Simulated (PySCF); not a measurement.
Compound: trans-Ag(NH3)2(CN)2, C₂H₆AgN₄ (doublet state).
Bonds: Ag1–N2, Ag1–C6, Ag1–N8, Ag1–C12, C6–N7, C12–N13. Hydrogens: H3, H4, H5 on N2; H9, H10, H11 on N8.

The calculation used PBE0-D3(BJ)/def2-SVP geometry optimisation, gas phase, def2 core potentials past Kr (PySCF 2.14.0).

**Question.** What internal coordinates does the optimisation give?

**Answer.** 
```json
{"bond": "Ag1–N2, Ag1–N8", "length (Å)": "2.287"}
{"bond": "Ag1–C6, Ag1–C12", "length (Å)": "2.073"}
{"bond": "N2–H3 and 5 like bonds", "length (Å)": "1.019"}
{"bond": "C6–N7, C12–N13", "length (Å)": "1.164"}
```

Bonds in one row agree within 0.01 Å and their mean is given. A selection of angles:
```json
{"angle": "N2–Ag1–C6", "degrees": "90.1"}
{"angle": "N2–Ag1–N8", "degrees": "177.8"}
{"angle": "C6–Ag1–C12", "degrees": "179.7"}
{"angle": "Ag1–N2–H3", "degrees": "110.2"}
{"angle": "H3–N2–H4", "degrees": "108.4"}
{"angle": "H3–N2–H5", "degrees": "110.1"}
{"angle": "Ag1–C6–N7", "degrees": "179.5"}
```

N2 (nitrogen bonded to Ag and 3 H) is tetrahedral (angles from 108.4° to 110.2°). Ag1 (silver bonded to 2 C and 2 N) is square planar (angles from 89.8° to 179.7°).

Point group: near C2h, missed by 0.16 Å at most; the miss may be what the optimiser left on a soft mode (Cs holds within 0.08 Å). Whether it is a minimum is left open (no frequencies). ⟨S²⟩ = 0.754 (exact for a doublet: 0.75).

Neither the SCF state along the optimisation nor the shape of the open-shell metal species was proved the lowest: other solutions of the same spin, or a structure of lower symmetry, can lie below.

The PBE0-D3(BJ)/def2-SVP geometry optimisation behind this (13 atoms in its input) needed 1.9 min (wall time) on one thread (processor not recorded).
